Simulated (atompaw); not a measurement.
**What one change does to a pseudopotential (americium, PAW (atompaw))**

Am (Z = 95), PAW, made with atompaw 4.2.0.5 (PBEsol, scalar-relativistic). Core [Xe] 4f14 5d10 5f7, reference 6s2 6p6 6d0 7s2 7p0. Waves: 6s (bound): rc 1.85 bohr; 7s (bound): rc 2.50 bohr; 6p (bound): rc 2.30 bohr; 7p (bound, empty): rc 3.00 bohr; 6d (bound, empty): rc 3.00 bohr; 6d channel at 1.35 Ry: rc 3.00 bohr. Local part: vpsmatchnc scheme with l = 3 at 0 Ry, radius 1.95 bohr. Core correction: smooth core density matched at 2.80 bohr. Augmentation charge: sinc compensation charge, radius 2.90 bohr; PAW radius 3.00 bohr; waves and projectors: custom polynom2 7 10 vanderbiltortho.

All-electron outer shells of the reference configuration (PBEsol, scalar-relativistic, ld1.x):

```csv
shell,level (eV),outermost node (bohr),outermost maximum (bohr)
5d,-111.12,0.41,0.75
6s,-50.89,0.73,1.26
6p,-22.90,0.83,1.52
7s,-3.91,1.66,3.43
5f,-2.56,0.41,0.96
6d,-1.20,1.01,2.45
7p,-0.91,2.15,5.06
```

Change: all radii scaled by about 1.18 (s 2.18, p 2.70, d 3.54 bohr); local potential vpsmatchnc scheme with l = 3 at 0 Ry, radius 2.30 bohr; augmentation sinc compensation charge, radius 3.42 bohr; PAW radius 3.54 bohr; waves and projectors: custom polynom2 7 10 vanderbiltortho; core correction smooth core density matched at 3.30 bohr.

Cutoffs: the cutoffs (Ry, on a coarse ladder) from which the occupation-weighted sum of valence levels, in a spherical-Bessel basis at the reference potential, stays within 10 and 1 mRy of its value at 400 Ry; they do not see the model core or the augmentation charge, which bear on the density cutoff.

Problem. What does the change do?

Solution. The potential gets harder (18 Ry and 25 Ry → 25 Ry and 55 Ry); both files keep a bound ghost (d, f, p, s).

```tsv
quantity	base	changed
cutoff, loose	18 Ry	25 Ry
cutoff, tight	25 Ry	55 Ry
loose cutoff by channel (10 mRy a level)	s 10 Ry, p 10 Ry	s 8 Ry, p 18 Ry
bound ghosts	s, p, d, f	s, p, d, f
lowest overlap eigenvalue by channel	s 0.35, p 0.42, d 0.87	s 0.23, p 0.55, d 0.87
```

 A true bound ghost makes a file unfit for plane-wave use even where its test errors are small: the radial tests pick states by their node count and pass the ghost by. The cutoffs see the waves, projectors and local potential, not the compensation charge or the core.

Two timed runs behind this needed 19 s of wall time each, on one thread (processor not recorded).
